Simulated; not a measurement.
Values are calculated unless marked as measured or tabulated.
Spin polarisation of the 6d4 shell in the bohrium ion Bh2+. Start: [Rn] 5f14 6d(up 2, down 2) 7s(up 0.5, down 0.5); electrons of 6d are moved from spin down to spin up, other shells keep equal spins. Level of theory: scalar-relativistic Kohn-Sham, SCAN, spin-polarised, spherical densities, finite nucleus; meta-GGA in the generalised Kohn-Sham scheme; Fermi nuclear charge, rms radius of each element as measured or else 0.836 A^(1/3) + 0.57 fm (a radial shooting solver on a logarithmic mesh with Libxc functionals).

| moment (Bohr magnetons) | E - E(0) (eV) | e(6d up) (eV) | e(6d down) (eV) | 7s down minus up (eV) | 5f down minus up (eV) | 6p down minus up (eV) |
|---|---|---|---|---|---|---|
| 0 | 0.000 | -21.945 | -21.945 | 0.000 | 0.000 | 0.000 |
| 1 | -0.156 | -22.236 | -21.608 | 0.803 | 0.140 | 0.365 |
| 2 | -0.629 | -22.486 | -21.218 | 1.547 | 0.279 | 0.763 |
| 3 | -1.428 | -22.706 | -20.762 | 2.201 | 0.419 | 1.220 |

At moment 3 the spin-polarisation energy is -1.428 eV and the 6d exchange splitting 1.944 eV, that is 0.648 eV per Bohr magneton; E = -I m^2/4 would give I = 0.635 eV.

Timing: 4 timed runs behind this took 0.34 to 0.35 s of wall time each, on one thread (processor not recorded).
